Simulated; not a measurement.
Nb4+, 37 electrons, occupied as [Ar] 3d10 4s2 4p5.5 4d1 5p0.5 (fractional occupations, a model configuration). Calculated with a radial shooting solver on a logarithmic mesh with Libxc functionals: Dirac Kohn-Sham, PW91, spin-unpolarised, spherical densities, point nucleus; open shells fill j = l - 1/2 first.

Normalised radial functions P(r) = r R(r) (large component), r in bohr:

r	4p1/2	4d5/2	5p3/2
0.003821	0.0069	0.0000	0.0020
0.005839	0.0137	0.0001	0.0045
0.008923	0.0271	0.0003	0.0097
0.01363	0.0532	0.0011	0.0203
0.02083	0.1007	0.0035	0.0405
0.03184	0.1779	0.0109	0.0743
0.04904	0.2795	0.0318	0.1207
0.07494	0.3469	0.0822	0.1548
0.1145	0.2598	0.1831	0.1223
0.175	-0.0805	0.3285	-0.0260
0.2674	-0.4848	0.4245	-0.2111
0.4086	-0.4156	0.2882	-0.1827
0.6243	0.3224	-0.1640	0.1560
0.9616	0.9945	-0.7018	0.3890
1.469	0.8255	-0.8531	0.0083
2.245	0.2782	-0.5238	-0.6009
3.431	0.0313	-0.1464	-0.5897
5.243	0.0007	-0.0132	-0.1746
8.012	0.0000	-0.0002	-0.0101

4p1/2: eigenvalue -83.768 eV, 2 radial nodes at r = 0.162, 0.533 bohr, <r> = 1.22 bohr, 90 % of the charge inside 1.79 bohr. 4d5/2 (empty): eigenvalue -46.072 eV, 1 radial node at r = 0.549 bohr, <r> = 1.57 bohr, 90 % of the charge inside 2.38 bohr. 5p3/2 (empty): eigenvalue -29.685 eV, 3 radial nodes at r = 0.165, 0.528, 1.48 bohr, <r> = 2.93 bohr, 90 % of the charge inside 4.18 bohr.

Cost: the calculation behind this took 0.1 s (wall time) on one thread (processor not recorded).
